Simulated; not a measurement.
Consider the formal loss of a carbene: `C=[CH][Zn][CH3]` → `[CH2]` (triplet) + `C=[CH][ZnH]`.

Computed with an electronic-structure code on PBE0-D4/def2-TZVP structures; ΔE is electronic, products minus reactants. CCSD(T)/CBS is the MP2 limit (def2-TZVPP, def2-QZVPP) plus CCSD(T) − MP2 in def2-TZVPP, frozen cores. This one scheme is used for every species. Triplets are unrestricted, without spin–orbit coupling. Scalar relativity is left out up to krypton. One conformer a species, not always the lowest.

`C=[CH][Zn][CH3]`:

```xyz
10

C     1.392    1.400   -1.338
C     0.706    1.369   -0.195
Zn   -0.311   -0.154    0.414
C    -1.326   -1.696    1.008
H     1.957    2.274   -1.658
H     1.430    0.555   -2.022
H     0.745    2.279    0.406
H    -1.118   -2.567    0.381
H    -1.074   -1.959    2.039
H    -2.400   -1.501    0.964
```

`[CH2]` (triplet):

Cartesian coordinates in Å:
```
C 0.138 0.156 0.181
H -0.927 0.323 0.219
H 0.789 -0.479 -0.400
```

`C=[CH][ZnH]`:

```xyz
7

C    -0.646   -0.529   -0.864
C     0.449    0.009   -0.326
Zn    0.532    0.726    1.464
H    -1.589   -0.604   -0.326
H    -0.663   -0.926   -1.877
H     1.333    0.028   -0.964
H     0.584    1.295    2.894
```

| species | HF/def2-TZVPP energy (Eh) |
| --- | --- |
| `C=[CH][Zn][CH3]` | -1894.89646 |
| `[CH2]` (triplet) | -38.93879 |
| `C=[CH][ZnH]` | -1855.84099 |

**Question.** Work out ΔE.

**Answer.** ΔE = (-38.93879) + (-1855.84099) − (-1894.89646) = 0.11668 Eh = +306.3 kJ/mol. CCSD(T)/CBS gives +467.5 kJ/mol.

**Question.** What do rigid-rotor, harmonic-oscillator terms from PBE0-D4/def2-TZVP frequencies (298.15 K, 1 bar) make of the CCSD(T)/CBS value? (Estimate.)

**Answer.** The calculation gave: ΔZPE = -30.7 kJ/mol, ΔH = +441.0 kJ/mol, ΔS = 137 J/(mol·K), ΔG = +400.1 kJ/mol. Open shells count their whole term as degenerate. Modes under 50 cm⁻¹ make the entropy rough.

Largest T1 diagnostic among the species: 0.015.

Leaving LDA and LC-ωPBE aside and taking each functional with its dispersion term where it has one, the values, not all of them listed here, spread over 34.8 kJ/mol, from r2SCAN0-D4 to ωB97X-V. LDA lies +68.5 kJ/mol from PBE without D4. From PBE to PBE0 (25 % exact exchange), in def2-TZVPP and without D4, ΔE moves by −10.3 kJ/mol. The D4 term adds +5.8 kJ/mol with B3LYP and +3.1 kJ/mol with PBE0; it sums over pairs of atoms, weighted by their polarisabilities, and B3LYP, whose exchange is more repulsive, gets the larger term.

B3LYP here is the variant with VWN-RPA as its local correlation; programs differ in this.

Wall-clock times of runs on species here (3 to 10 atoms): CCSD(T)/def2-TZVPP single point, 1 s on 2 threads; LC-wPBE/def2-TZVPP single point (3 runs), 0.55 to 2.7 s each on 2 to 4 threads; r2SCAN0-D4/def2-TZVPP single point (3 runs), 0.81 to 5.5 s each on 2 to 4 threads; CCSD(T)/def2-QZVPP single point, 5.5 s on 2 threads; PBE0-D4/def2-TZVP relaxation (3 runs), 2.4 to 22 s each on 2 to 4 threads; PBE0-D4/def2-TZVP vibrational analysis (3 runs), 1.9 s to 1.8 min each on 2 to 4 threads. They ran on various AMD EPYC and Arm Neoverse processors. The hosts were shared with other jobs. The program was a development build.
